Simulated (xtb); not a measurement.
HNaO, charge +1, doublet, at a GFN2-xTB geometry (such geometries of metal compounds can be far from the true shape) (a state made from the parent by changing its charge; the spin is typed, not shown lowest).

Here is a job for xtb.
```
$ xtb mol.xyz --gfn 2 --chrg 1 --uhf 1 --gbsa thf --json

# file mol.xyz
3

Na    -0.00000000    -0.00000000    -0.98015460
O      0.00000000     0.00000000     1.08981044
H      0.00000000     0.00000000     2.06321711
```

Question: What does this run give for the total energy, partial charges in atom order?

Answer: 
The total energy comes out as -4.3793 Eh. The partial charges in atom order is Na1 0.89, O2 -0.40, H3 0.50.
